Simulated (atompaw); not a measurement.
# PBEsol PAW (atompaw) dataset for Cu, scalar-relativistic all-electron reference.

```json
{
 "Element": "Cu",
 "Generator": "atompaw 4.2.0.5",
 "Type": "PAW",
 "Functional": "PBEsol",
 "Relativity": "scalar-relativistic",
 "Frozen core": "[Ne]",
 "Valence charge": "19",
 "Reference configuration": "3s2 3p6 3d10 4s1 4p0",
 "Partial waves": "3s (bound): rc 1.15 bohr; 4s (bound): rc 1.45 bohr; 3p (bound): rc 0.90 bohr; 4p (bound, empty): rc 1.45 bohr; 3d (bound): rc 1.45 bohr; 3d channel at 4.95 Ry: rc 1.45 bohr",
 "Local potential": "troulliermartins scheme with l = 3 at 0 Ry, radius 1.15 bohr",
 "Core correction": "smooth core density matched at 0.95 bohr",
 "Augmentation charge": "sinc compensation charge, radius 1.45 bohr; PAW radius 1.45 bohr; waves and projectors: custom polynom2 7 10 vanderbiltortho"
}
```

All-electron outer shells of the reference configuration (PBEsol, scalar-relativistic, ld1.x):

| shell | level (eV) | outermost node (bohr) | outermost maximum (bohr) |
| --- | --- | --- | --- |
| 2s | -1061.45 | 0.07 | 0.20 |
| 2p | -916.42 | – | 0.16 |
| 3s | -114.40 | 0.29 | 0.61 |
| 3p | -72.00 | 0.26 | 0.62 |
| 3d | -5.06 | – | 0.60 |
| 4s | -4.61 | 0.89 | 2.27 |
| 4p | -0.64 | 0.98 | 3.56 |

Question: Does the generator finish with these settings?

Answer: Yes, a potential is produced.

Question: Is the overlap operator S = 1 + Σ q|β⟩⟨β| positive definite (Bessel basis up to 400 Ry)?

Answer: Yes: its lowest eigenvalue is 0.62 (p channel).

A Bessel basis up to 400 Ry misses an occupied level by 0.34 Ry, so cutoffs and ghosts were not judged.

Run time: the atompaw run behind this needed 6.6 s on one thread (processor not recorded).
